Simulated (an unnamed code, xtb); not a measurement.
CH3BCl2Ge: which of two structures lies lower

We compare I, a singlet given by its coordinates, with II, `ClB[CH2][Ge][Cl]`, a singlet. Both are isolated molecules in the gas phase, relaxed with PBE0-D3(BJ)/pcseg-1; the shapes shown needn't be the lowest conformers.

I (Å):

```xyz
8

C    -0.2908    1.0169    2.4668
B     1.2016    1.2067    1.9933
Cl    1.1370    3.1083    1.3591
Cl    1.1446    0.2434    0.2349
Ge   -0.8496    1.7193    0.6723
H    -0.6013    1.6579    3.3014
H    -0.5967   -0.0221    2.6423
H     2.2487    0.9989    2.5298
```

Close contacts (Å): C1–B2 1.58, C1–Ge5 2.01, B2–Cl3 2.01, B2–Cl4 2.01, Cl3–Ge5 2.52, Cl4–Ge5 2.52, C1–H6 1.10, C1–H7 1.10, B2–H8 1.19.

II (Å):

```xyz
8

C    -2.1841    0.4093   -0.4399
B    -0.7135    0.1921   -0.8142
Cl    0.5789    0.4416    0.3522
Cl   -2.0535   -1.6715    1.9943
Ge   -3.1285   -1.3106    0.1000
H    -0.3769   -0.2005   -1.8968
H    -2.7784    0.7532   -1.2981
H    -2.3266    1.0632    0.4336
```

Q: Which of the two would you expect CCSD(T)/def2-SVP + ΔMP2/def2-TZVPP electronic energies to favour?

A: Structure II; the calculation gives E(II) − E(I) = −5.1 kcal/mol.

Level by level:

```json
{"level": "PBE0-D3(BJ)/pcseg-1", "geometry": "PBE0-D3(BJ)/pcseg-1", "E(II) − E(I) (kcal/mol)": "−7.0", "departure from the last row (kcal/mol)": "−1.9", "job, with rough time for the two": "optimisation, 2.5 min"}
{"level": "HF/def2-SVP", "geometry": "PBE0-D3(BJ)/pcseg-1", "E(II) − E(I) (kcal/mol)": "−15.3", "departure from the last row (kcal/mol)": "−10.2", "job, with rough time for the two": "part of the CCSD(T) run"}
{"level": "MP2/def2-SVP", "geometry": "PBE0-D3(BJ)/pcseg-1", "E(II) − E(I) (kcal/mol)": "−5.2", "departure from the last row (kcal/mol)": "−0.1", "job, with rough time for the two": "part of the CCSD(T) run"}
{"level": "CCSD(T)/def2-SVP", "geometry": "PBE0-D3(BJ)/pcseg-1", "E(II) − E(I) (kcal/mol)": "−6.4", "departure from the last row (kcal/mol)": "−1.3", "job, with rough time for the two": "single point"}
{"level": "CCSD(T)/def2-SVP + ΔMP2/def2-TZVPP", "geometry": "PBE0-D3(BJ)/pcseg-1", "E(II) − E(I) (kcal/mol)": "−5.1", "departure from the last row (kcal/mol)": "", "job, with rough time for the two": "single point, 39 s"}
```

None of the levels shown reverses the order. The largest departure from CCSD(T)/def2-SVP + ΔMP2/def2-TZVPP is that of HF/def2-SVP, 10.2 kcal/mol. Levels run at GFN2-xTB geometries aren't shown. The last row adds to CCSD(T) the change of the MP2 difference between the two basis sets, here +1.3 kcal/mol.

With harmonic frequencies from PBE0-D3(BJ)/pcseg-1 (ideal gas, rigid rotor, one conformer each, 298.15 K, 1 atm): on the last row, ΔE + ΔZPE = −5.4 kcal/mol. A mode under 50 cm⁻¹ makes harmonic enthalpies and free energies unreliable, so none is given.

The correlated steps freeze 21 core orbitals; the filled d shell of Ge is correlated, in a basis made for valence electrons. Codes used: unnamed code; the last row on 2 threads of Intel(R) Xeon(R) Platinum 8259CL CPU @ 2.50GHz (Skylake/Cascade Lake) on a shared host.
